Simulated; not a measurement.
The gradient vanishes at this geometry of [N-methylmethanimine]+ (point group Cs).

```xyz
8

C      1.0792    -0.1186     0.1321
N     -0.0358     0.6505    -0.0914
C     -1.4598     0.4216    -0.2134
H      1.7754    -0.0573    -0.7208
H      1.5829     0.1825     1.0656
H      0.7495    -1.1790     0.2388
H     -1.7456    -0.0740    -1.1411
H     -1.9458     0.1741     0.7302
```
Charge +1, spin multiplicity 4.

Question: Minimum or saddle, according to r2SCAN/def2-TZVP, unrestricted as run?

Answer: Minimum. Modes (cm⁻¹): 47, 318, 338, 693, 837, 961 (the lowest ones). At this level the state lies 3.46 eV above the end found at multiplicity 2. At this point <S²> = 3.76.
